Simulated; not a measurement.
Cm+, configuration [Rn] 5f7 7s2.

Method: scalar-relativistic Kohn-Sham, Slater X-alpha with alpha = 0.758, spin-polarised, spherical densities, point nucleus; open shells are filled with parallel spins first (spin-orbit coupling, left out, can overturn this in heavy ions); computed with a radial shooting solver on a logarithmic mesh with Libxc functionals.

Energy parts (Ry):
total: -62534.5702
kinetic: 75122.9309
electron-nucleus: -159629.4089
Hartree: 23076.4586
exchange: -1104.5507

Orbitals (lengths in bohr, moments of r in powers of bohr; <r^-3> diverges for s and p1/2; r(max) is where P^2 peaks):
orbital,occ.,eigenvalue (Ry),<r^-3>,r(max),<r>,<1/r>
1s down,1,-9485.113,-,0.007488,0.01278,133.3
1s up,1,-9485.113,-,0.007488,0.01278,133.3
2s up,1,-1805.320,-,0.04511,0.05361,31.43
2s down,1,-1805.316,-,0.04511,0.05361,31.43
2p up,3,-1475.476,57220,0.03907,0.05062,25.53
2p down,3,-1475.473,57220,0.03907,0.05062,25.53
3s up,1,-463.1373,-,0.1280,0.1385,11.53
3s down,1,-463.0662,-,0.1280,0.1384,11.53
3p up,3,-372.5581,14130,0.1320,0.1438,9.888
3p down,3,-372.4841,14130,0.1320,0.1438,9.889
3d up,5,-299.5119,1507,0.1080,0.1310,9.129
3d down,5,-299.4521,1507,0.1080,0.1310,9.129
4s up,1,-121.7128,-,0.2843,0.2983,5.049
4s down,1,-121.6597,-,0.2844,0.2983,5.048
4p up,3,-92.17045,3808,0.3062,0.3234,4.383
4p down,3,-92.12085,3807,0.3062,0.3233,4.383
4d up,5,-64.38218,373.6,0.3087,0.3345,3.960
4d down,5,-64.32727,373.6,0.3087,0.3344,3.960
4f up,7,-35.56404,85.22,0.2653,0.3265,3.623
4f down,7,-35.48737,85.24,0.2654,0.3263,3.624
5s up,1,-28.34361,-,0.5837,0.6119,2.312
5s down,1,-28.09276,-,0.5826,0.6101,2.321
5p up,3,-19.00571,948.6,0.6514,0.6916,1.977
5p down,3,-18.68969,959.9,0.6496,0.6890,1.987
5d up,5,-9.70623,77.20,0.7304,0.8030,1.654
5d down,5,-9.33351,78.31,0.7273,0.7999,1.663
6s up,1,-4.88102,-,1.224,1.330,0.9974
6s down,1,-4.52031,-,1.229,1.347,0.9828
6p up,3,-2.60280,157.9,1.466,1.645,0.7876
6p down,3,-2.33288,145.3,1.488,1.692,0.7631
5f up,7,-1.26191,8.924,0.9131,1.185,1.117
5f down,0,-0.89058,8.568,0.9109,1.239,1.089
7s up,1,-0.78375,-,2.988,3.378,0.3715
7s down,1,-0.73620,-,3.108,3.520,0.3549

The highest occupied level is 7s down at -10.016 eV. The configuration is held as typed, so some empty levels lie below it. The density falls to 0.001 e/bohr^3 at r = 4.78 bohr. Summed over all electrons, <r^2> = 77.03 bohr^2, which gives a Langevin (diamagnetic) susceptibility term of -61 x 10^-6 cm^3/mol.

The run behind this took 0.45 s (wall time) on one thread (processor not recorded).
